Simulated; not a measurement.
Hs3+, configuration [Rn] 5f14 6d4 7s1.

Method: scalar-relativistic Kohn-Sham, SOGGA, spin-polarised, spherical densities, finite nucleus; open shells are filled with parallel spins first (spin-orbit coupling, left out, can overturn this in heavy ions); Fermi nuclear charge, rms radius 5.97 fm (estimated from 0.836 A^(1/3) + 0.57 fm); computed with a radial shooting solver on a logarithmic mesh with Libxc functionals.

Energy parts (eV):
total: -1156832.63
kinetic: 1485520.29
electron-nucleus: -3039262.82
Hartree: 413923.40
exchange-correlation: -17013.50

Orbitals (lengths in bohr, moments of r in powers of bohr; <r^-3> diverges for s and p1/2):
orbital  occ.  eigenvalue (eV)       <r^4>  <r^-3>
1s up       1        -174102.5   7.850e-08       -
1s down     1        -174102.4   7.850e-08       -
2s up       1        -34838.05   9.801e-06       -
2s down     1        -34837.91   9.801e-06       -
2p up       3        -26856.56  0.00001108   97400
2p down     3        -26856.43  0.00001108   97400
3s up       1        -9258.504   0.0003469       -
3s down     1        -9258.446   0.0003469       -
3p up       3        -7116.459   0.0004875   25220
3p down     3        -7116.400   0.0004875   25220
3d up       5        -5710.637   0.0003891    2337
3d down     5        -5710.541   0.0003891    2337
4s up       1        -2606.006    0.006536       -
4s down     1        -2605.889    0.006536       -
4p up       3        -1911.615     0.01020    7197
4p down     3        -1911.504     0.01019    7197
4d up       5        -1376.203     0.01241   625.5
4d down     5        -1376.073     0.01241   625.5
4f up       7        -863.6731     0.01163   146.4
4f down     7        -863.5508     0.01163   146.4
5s up       1        -669.7082     0.09793       -
5s down     1        -669.4451     0.09794       -
5p up       3        -441.1531      0.1748    1993
5p down     3        -440.9152      0.1748    1992
5d up       5        -250.0168      0.3125   150.1
5d down     5        -249.7619      0.3111   150.2
6s up       1        -136.8847       1.941       -
6s down     1        -135.6669       1.883       -
6p up       3         -79.4033       4.953   356.6
6p down     3         -77.0385       4.716   370.2
5f up       7         -74.9158       1.009   23.34
5f down     7         -74.3155      0.9589   23.59
6d up       4         -35.3443       21.00   15.78
7s up       1         -34.6027       52.59       -
6d down     0         -31.7476       21.09   16.53
7s down     0         -30.9080       56.26       -

The highest occupied level is 7s up at -34.603 eV. For comparison, the ionisation energy in NIST's Atomic Spectra Database is 37.7 eV (semi-empirical). In exact Kohn-Sham theory the highest level is minus the ionisation energy, but local and semilocal functionals leave it too shallow, through self-interaction and a potential that decays too fast; potentials with the right tail come closer.

Timing: the calculation behind this needed 0.36 s of wall time on one thread (processor not recorded).
